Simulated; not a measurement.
Values are calculated unless marked as measured or tabulated.
Ionisation of At, [Hg] 6p5, to At+, [Hg] 6p4, under several functionals. Dirac Kohn-Sham, spin-unpolarised, spherical densities, finite nucleus; open shells fill j = l - 1/2 first; a radial shooting solver on a logarithmic mesh with Libxc functionals.

functional,E(At) (hartree),Exc (hartree),IE (eV),-e(HOMO) (eV),<r> HOMO (bohr),IE error (eV)
PW91,-22921.5943,-417.6419,9.514,5.822,2.769,+0.197
PBE,-22919.5676,-415.5923,9.460,5.773,2.769,+0.142
HCTH/407,-22932.0971,-428.5283,9.578,5.881,2.766,+0.260
XLYP,-22921.8832,-417.9173,9.336,5.646,2.792,+0.018

NIST Atomic Spectra Database: 9.318 eV (measured). Closest: XLYP. The Delta-SCF values span 0.24 eV, the total energies 12.53 hartree. The highest occupied level is 6p3/2. Spin polarisation and multiplet splitting are left out, so open shells lie too high by an amount that depends on their filling.

Beside tabulated values, note that spin-unpolarised runs miss the spin-polarisation part of the exchange energy of open shells.

Run times: 8 timed runs behind this took 0.22 to 0.25 s of wall time each (median 0.23 s), on one thread of Arm Neoverse N1. The hosts were shared, so the times are rough.
